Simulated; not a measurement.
# Match the barriers

Saddle point of C2H10Si2, singlet (C₂H₁₀Si₂ (CC[SiH2][SiH3]) → Si₂H₆ ([SiH3][SiH3]) + C₂H₄ (C=C); bonds formed: Si1–H4; bonds broken: Si1–C2, C3–H4), PBE0-D4/def2-TZVP structure:

```xyz
14
angstrom
Si -0.1973 0.3670 1.1485
C 0.1056 -1.4380 -0.1137
C 1.3668 -0.8429 -0.2354
H 1.2670 0.5902 0.4882
H 0.4390 -0.5138 2.1691
H -1.0586 1.1721 2.1267
Si -1.1200 1.3086 -0.7897
H -0.0358 -2.2557 0.5807
H -0.5657 -1.4333 -0.9644
H 1.6540 -0.3748 -1.1708
H 2.1800 -1.1583 0.4085
H -0.3356 0.9699 -2.0122
H -2.5146 0.8179 -0.9849
H -1.1849 2.7909 -0.6505
```

Basis: def2-TZVPP, with def2-QZVPP for the basis limit; cores frozen in the correlated methods. B3LYP uses VWN-RPA correlation. Extrapolation: Hartree–Fock as exp(−7.88 √X), correlation as X^−2.97. Four methods, as single points on the PBE0-D4 structures, gave these electronic barriers from the start structure: 3.225, 3.461, 3.792, 4.345 eV.

The methods were, in alphabetical order, B3LYP-D4, BHLYP-D4, BLYP-D4, HF. Which gave which? (A judgement: the text doesn't fix the answer.)

By the calculation: BLYP-D4 3.225; B3LYP-D4 3.461; BHLYP-D4 3.792; HF 4.345 eV. For comparison, CCSD(T) at an estimated basis limit (MP2 extrapolated from triple and quadruple zeta, plus CCSD(T) − MP2 in triple zeta) gives 3.541 eV.

T1 diagnostic: at most 0.017.

Labels in which every atom is bracketed show which atoms are joined, not bond orders.

For scale, one of the runs: CCSD(T)/def2-TZVPP, 286 basis functions, launched by `dft run in.yaml --threads 8 --pin off --events-out ev --progress --plain --max-ram 19148MiB`. The run took 48 s on 8 CPU threads of an Intel Xeon Platinum 8488C (shared host), with 8.2 GiB of host memory at its peak.
